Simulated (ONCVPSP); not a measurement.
## plutonium (Pu): ONCV pseudisation with PBEsol, scalar-relativistic reference atom.

```
Element                 : Pu (Z = 94)
Generator               : ONCVPSP 4.0.1
Type                    : optimised norm-conserving Vanderbilt (ONCV)
Functional              : PBEsol
Relativity              : scalar-relativistic
Frozen core             : [Xe] 4f14 5d10 6s2
Valence charge          : 14
Reference configuration : 5f6 6p6 7s1.5 (charge +0.5)
Partial waves           : 7s: rc 3.35 bohr, ncon 4, nbas 7, qcut 1.8 1/bohr, 3 projectors, debl 1.3 Ha; 6p: rc 2.05 bohr, ncon 4, nbas 7, qcut 4.7 1/bohr, 1 projector; d scattering state at 0.02 Ha: rc 3.15 bohr, ncon 3, nbas 7, qcut 3.2 1/bohr, 2 projectors, debl 1.9 Ha; 5f: rc 1.90 bohr, ncon 4, nbas 8, qcut 8.3 1/bohr, local
Local potential         : the f channel
Core correction         : none
```

In the d channel the program set the typed energies aside and used 0.050, 1.950 Ha.

All-electron outer shells of the reference configuration (PBEsol, scalar-relativistic, ld1.x):

```json
{"shell": "6p", "level (eV)": "-25.40", "outermost node (bohr)": "0.85", "outermost maximum (bohr)": "1.56"}
{"shell": "7s", "level (eV)": "-6.34", "outermost node (bohr)": "1.69", "outermost maximum (bohr)": "3.38"}
{"shell": "5f", "level (eV)": "-4.94", "outermost node (bohr)": "0.42", "outermost maximum (bohr)": "0.99"}
```

Problem. Does the generator finish with these settings?

Solution. Yes, a potential is produced and its reference levels are reproduced.

Problem. Estimate the cutoffs (Ha) at which the residual kinetic energy of the hardest occupied pseudo-wave falls to 1 and 0.1 mHa per electron.

Solution. 30 Ha and 34 Ha.

Problem. Does the potential have ghost states?

Solution. Ghosts flagged at negative energy: s at -109.1 eV, p at -16.5 eV; GHOST(+) flagged for d at 35.0 eV, s at 56.6 eV. A true bound ghost makes a file unfit for plane-wave use.

Problem. Which valence shell sets the plane-wave cutoff?

Solution. 5f: 30 Ha for 1 mHa per electron, against 11 Ha for 6p.

Problem. Tests: 5f6 6p6 7s2; 5f6 6p6 7s1; 5f6 6p6 7s0; 5f5 6p6 6d1 7s2. Which has the largest error in its energy relative to the reference configuration, and how large is it?

Solution. 5f5 6p6 6d1 7s2, with +110 meV (all-electron minus pseudo) on -0.72 eV.

The ONCVPSP run behind this took 6.1 s of wall time on one thread (processor not recorded).
